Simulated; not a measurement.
System: silicon atom, Si, charge 0, multiplicity 3.

Quantity: singlet-triplet gap (E(singlet) - E(triplet); the singlet is one closed-shell determinant, which may describe it poorly; each state is the SCF solution reached for its spin; for the singlet the Hartree-Fock reference is unstable and T1 is 0.019), in kcal/mol. Frozen core in correlated methods unless marked; unrestricted references for open shells; no spin-orbit coupling. Non-relativistic. CBS marks a two-point X^-3 extrapolation of the correlation energy; Hartree-Fock from the larger set.

| level | program | singlet-triplet gap (kcal/mol) |
|---|---|---|
| HF/aug-cc-pVTZ | unnamed code | 38.1 |
| wB97M-V/def2-TZVPD | unnamed code | 22.6 |

### Question
What does CCSD(T)/CBS(aug-cc-pV(T+d)Z,aug-cc-pV(Q+d)Z) give?

### Answer
19.1 kcal/mol, so wB97M-V/def2-TZVPD differs from it by 3.5 kcal/mol.
